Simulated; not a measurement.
```yaml
crystal:
  periodic: [false, false, false]
  atoms:
    - {symbol: W, position_ang: [0.997178, -0.026460, 1.033216]}
    - {symbol: O, position_ang: [0.771210, -0.407417, 2.669894]}
    - {symbol: O, position_ang: [2.681159, 0.357862, 0.828242]}
    - {symbol: N, position_ang: [-1.318943, 0.359935, 0.665713]}
    - {symbol: C, position_ang: [-2.617670, -0.164378, 0.444064]}
    - {symbol: C, position_ang: [-1.052833, 1.635943, 0.610175]}
    - {symbol: N, position_ang: [0.290188, 1.983427, 0.750219]}
    - {symbol: C, position_ang: [0.834096, 3.290006, 0.763871]}
    - {symbol: H, position_ang: [-2.567029, -0.847698, -0.331978]}
    - {symbol: H, position_ang: [-3.407662, 0.631799, 0.342564]}
    - {symbol: H, position_ang: [-2.900101, -0.784489, 1.381204]}
    - {symbol: H, position_ang: [-1.823059, 2.422015, 0.439546]}
    - {symbol: H, position_ang: [1.070726, 3.650860, 1.705932]}
    - {symbol: H, position_ang: [0.173542, 4.029978, 0.271973]}
    - {symbol: H, position_ang: [1.791165, 3.267002, 0.152393]}
    - {symbol: N, position_ang: [0.793431, -2.005040, 0.233210]}
    - {symbol: C, position_ang: [0.720602, -3.292404, 0.810761]}
    - {symbol: C, position_ang: [0.593580, -1.665107, -1.021736]}
    - {symbol: N, position_ang: [0.678411, -0.365456, -1.289811]}
    - {symbol: C, position_ang: [0.475015, 0.238228, -2.605575]}
    - {symbol: H, position_ang: [1.759363, -3.591307, 1.111290]}
    - {symbol: H, position_ang: [0.308717, -3.954404, 0.088738]}
    - {symbol: H, position_ang: [0.102494, -3.250898, 1.697973]}
    - {symbol: H, position_ang: [0.387282, -2.484874, -1.754862]}
    - {symbol: H, position_ang: [-0.359600, 0.802676, -2.609150]}
    - {symbol: H, position_ang: [0.334691, -0.559863, -3.375172]}
    - {symbol: H, position_ang: [1.410512, 0.766069, -2.957632]}
basis:
  gaussian: {orbitals: def2-mTZVPP, point_charges: [{charge: 0.50, position_ang: [5.831, 0.070, 0.433]}]}
hamiltonian: {xc: {name: revPBE}}
scf: {lower_state_search: full}
output: {forces: true}
```

```sh
$ dft run in.yaml --threads 2 --pin off --events-out ev --progress --plain --max-ram 32768MiB --backend cuda --devices 0, --max-vram 18GiB
```

Shortened log:

```
Functional definition: revPBE
3176 factors; their error is unknown
mean field evaluation 1: about -18291.6642 eV, gradient 1.5e2 eV
mean field evaluation 2: about -18007.4304 eV, gradient 3.8e2 eV
mean field evaluation 4: about -18330.2819 eV, gradient 6.0e1 eV
mean field evaluation 8: about -18336.3198 eV, gradient 8.5e0 eV
mean field evaluation 16: about -18336.3800 eV, gradient 4.1e-1 eV
mean field evaluation 32: about -18278.8278 eV, gradient 1.2e2 eV
mean field evaluation 64: about -18335.3718 eV, gradient 2.5e1 eV
mean field evaluation 96: about -18336.4538 eV, gradient 6.3e-1 eV
mean field evaluation 128: about -18336.4494 eV, gradient 1.2e-1 eV
mean field -18336.38035930 eV, -673.8495493593 hartree, gradient 3.9e-5 eV, S^2 0.000000; 3 other end points of the search recorded, 0 dependent functions left out
reference -18336.38044015 eV, -673.8495523306 hartree; 54, 54 occupied and 310, 310 virtual orbitals, 3176 factors
Total energy: -18336.38044015 eV, -673.8495523306 hartree
Atom 0 at     0.997178    -0.026460     1.033216 Å, force    -0.370016     1.005760    -2.762794 eV/Å
Atom 1 at     0.771210    -0.407417     2.669894 Å, force    -0.286178    -0.664252     2.479153 eV/Å
Atom 2 at     2.681159     0.357862     0.828242 Å, force     1.075499     0.073371     0.041510 eV/Å
Atom 3 at    -1.318943     0.359935     0.665713 Å, force     1.346077     1.126962     0.134556 eV/Å
Atom 4 at    -2.617670    -0.164378     0.444064 Å, force    -1.225046     0.495885     3.513794 eV/Å
Atom 5 at    -1.052833     1.635943     0.610175 Å, force     0.888937     1.143823     0.034866 eV/Å
Atom 6 at     0.290188     1.983427     0.750219 Å, force    -2.064182    -2.719094     0.292836 eV/Å
Atom 7 at     0.834096     3.290006     0.763871 Å, force     0.705350     0.216399    -3.133111 eV/Å
Atom 8 at    -2.567029    -0.847698    -0.331978 Å, force    -0.349122    -1.449114    -2.126694 eV/Å
Atom 9 at    -3.407662     0.631799     0.342564 Å, force     0.464239    -0.544121    -0.278720 eV/Å
Atom 10 at    -2.900101    -0.784489     1.381204 Å, force     0.100450     0.692422    -1.102955 eV/Å
Atom 11 at    -1.823059     2.422015     0.439546 Å, force     0.184093    -0.148989     0.017250 eV/Å
Atom 12 at     1.070726     3.650860     1.705932 Å, force     0.534820     0.734462     2.391631 eV/Å
Atom 13 at     0.173542     4.029978     0.271973 Å, force    -0.077719    -0.121968     0.023161 eV/Å
Atom 14 at     1.791165     3.267002     0.152393 Å, force    -0.698485     0.199119     0.540056 eV/Å
Atom 15 at     0.793431    -2.005040     0.233210 Å, force     0.267505     2.293792     1.264489 eV/Å
Atom 16 at     0.720602    -3.292404     0.810761 Å, force     1.337666     0.042213     0.705699 eV/Å
Atom 17 at     0.593580    -1.665107    -1.021736 Å, force    -0.165575     0.298253    -2.221835 eV/Å
Atom 18 at     0.678411    -0.365456    -1.289811 Å, force     0.020456    -0.950836     0.306175 eV/Å
Atom 19 at     0.475015     0.238228    -2.605575 Å, force     3.782698    -3.155653    -0.474124 eV/Å
Atom 20 at     1.759363    -3.591307     1.111290 Å, force    -0.611636    -0.301505    -0.074305 eV/Å
Atom 21 at     0.308717    -3.954404     0.088738 Å, force    -0.437573    -1.248917    -0.694091 eV/Å
Atom 22 at     0.102494    -3.250898     1.697973 Å, force    -0.340752    -0.234344     0.510843 eV/Å
Atom 23 at     0.387282    -2.484874    -1.754862 Å, force    -0.008040     0.454227    -0.082152 eV/Å
Atom 24 at    -0.359600     0.802676    -2.609150 Å, force    -2.896921     2.554141    -0.039042 eV/Å
Atom 25 at     0.334691    -0.559863    -3.375172 Å, force    -0.092995     0.126091     0.206645 eV/Å
Atom 26 at     1.410512     0.766069    -2.957632 Å, force    -0.843557     0.052292     0.479992 eV/Å
Dipole moment:    -1.198994    -0.074850    -0.771454 e Å
```

Run time 17 s (2 threads of AMD EPYC 7R13 on a shared host and a share (18 GiB) of an NVIDIA H100 80GB HBM3), peak host memory 0.96 GiB.

In the def2 sets W takes a core potential; there is no spin–orbit coupling.
